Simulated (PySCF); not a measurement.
Ligand exchange on a metal centre used in film growth or etching (Mo OH-CH3). Gas-phase values, no solvent. One relaxed conformer stands for each flexible species; it need not be the lowest.

The HOMO–LUMO gap from two functionals at the same geometries (BP86-D3(BJ)/def2-SVP), both in PySCF: PBE-D3(BJ)/def2-TZVP and TPSSh-D3(BJ)/def2-TZVP. 

```
species                                      TPSSh-D3(BJ)/def2-TZVP (eV)
-------------------------------------------  ---------------------------
0 of 6 OH replaced by CH3                                           3.90
1 of 6 OH replaced by CH3                                           3.82
2 of 6 OH replaced by CH3 ([Mo(OH)4(CH3)2])                         3.20
3 of 6 OH replaced by CH3 ([Mo(OH)3(CH3)3])                         3.48
5 of 6 OH replaced by CH3                                           3.92
6 of 6 OH replaced by CH3 ([Mo(CH3)6])                              3.76
```

**Question.** What does PBE-D3(BJ)/def2-TZVP give for each?

**Answer.** 
- 0 of 6 OH replaced by CH3: 2.92
- 1 of 6 OH replaced by CH3: 2.89
- 2 of 6 OH replaced by CH3 ([Mo(OH)4(CH3)2]): 2.24
- 3 of 6 OH replaced by CH3 ([Mo(OH)3(CH3)3]): 2.50
- 5 of 6 OH replaced by CH3: 2.94
- 6 of 6 OH replaced by CH3 ([Mo(CH3)6]): 2.81
Over these rows, drawn at random from the members with no instability flagged (it was tested for open shells, ions and some series alone), PBE minus TPSSh-D3(BJ): mean -0.96 eV, from -0.98 eV to -0.93 eV.
